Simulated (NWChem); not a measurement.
Molecule: C2H5Cu; SMILES of its parts C=C.[CuH]

```xyz
8

Cu    -0.2246     0.6272     0.0000
H     -0.3891     2.1502     0.0000
C     -0.6876    -1.4192     0.0000
C      0.6662    -1.2726     0.0000
H     -1.2475    -1.5586     0.9309
H     -1.2475    -1.5586    -0.9309
H      1.2427    -1.2889    -0.9309
H      1.2427    -1.2889     0.9309
```
Atoms are numbered in this order, from 1.

All runs: NWChem. All runs use the structure optimised with PBE0/def2-SVP. GIAO values for the isolated, static molecule; σ is the absolute isotropic shielding, δ = σ(reference) − σ with the isolated reference molecule computed at the same levels (13C: tetramethylsilane, 1H: tetramethylsilane).

For level BHandHLYP/pcSseg-1:

| Quantity | Result |
|---|---|
| σ Cu1 (ppm) | 1339.5 |
| δ H2 (ppm) | 3.47 |
| δ C3 (ppm) | 121.0 |
| δ H5 (ppm) | 5.55 |

### Question
Estimate the same quantities for level LDA (Slater exchange, VWN5)/pcSseg-1.

### Answer
σ Cu1 (ppm): 778.6
δ H2 (ppm): 4.11
δ C3 (ppm): 116.1
δ H5 (ppm): 5.42
